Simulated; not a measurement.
Reactions of `C[B](Cl)[InH2]`.

Computed with an electronic-structure code on PBE0-D4/def2-TZVP structures; ΔE is electronic, products minus reactants. CCSD(T)/CBS is the MP2 limit (def2-TZVPP, def2-QZVPP) plus CCSD(T) − MP2 in def2-TZVPP, frozen cores. This one scheme is used for every species. def2 core potentials past Kr. For Br, Ge, In, Sb outer-core shells are correlated without core-valence functions, which leaves a few kJ/mol of doubt a bond. Scalar relativity is left out up to krypton. One conformer a species, not always the lowest.

| reaction | MP2/CBS(def2) (kJ/mol) | CCSD/CBS(def2) (kJ/mol) |
| --- | --- | --- |
| `C[B](Cl)[InH2]` + `[SiH3]N[SiH3]` → `[SiH3][N]([SiH3])[InH2]` + `CBCl` | -68 | -60 |
| `C[B](Cl)[InH2]` + H₂O → `[OH][InH2]` + `CBCl` | -55 | -54 |
| `C[B](Cl)[InH2]` + CH₃NH₂ → `CNB(C)Cl` + `[InH3]` | -149 | -149 |
| `C[B](Cl)[InH2]` + dimethylamine → `C[N](C)[InH2]` + `CBCl` | -45 | -37 |
| `C[B](Cl)[InH2]` + HBr → `CB(Cl)Br` + `[InH3]` | -92 | -88 |
| `C[B](Cl)[InH2]` + H₂ → `CBCl` + `[InH3]` | -19 | -32 |
| `C[B](Cl)[InH2]` + `[NH2][SbH][SiH3]` → `[NH2][Sb]([SiH3])[InH2]` + `CBCl` | -127 | -111 |
| `C[B](Cl)[InH2]` + `BC#N` → `BB(C)Cl` + `N#[C][InH2]` | 3 | -3 |
| `C[B](Cl)[InH2]` + `[F][GeH3]` → `[F][GeH2][InH2]` + `CBCl` | -58 | -61 |

**Question.** Give the CCSD(T)/CBS values in the same order. (Estimate.)

**Answer.** The calculation gave: -63, -53, -148, -40, -87, -26, -114, -1, -59 kJ/mol.

Largest T1 diagnostic: 0.017, for `[OH][InH2]`.

Wall times of runs on species here (2 to 12 atoms): PBE0-D4/def2-TZVPP single point (21 runs), 0.05 to 12 s each on 2 to 4 threads, plus one NVIDIA H100 GPU for one of the runs; PBE0-D4/def2-TZVP vibrational analysis (21 runs), 0.15 s to 4.4 min each on 2 to 4 threads, plus one NVIDIA H100 GPU for 2 of the runs. They ran on various AMD EPYC, Arm Neoverse and Intel Xeon processors (where recorded). Some hosts and some GPUs were shared, and the program was a development build.
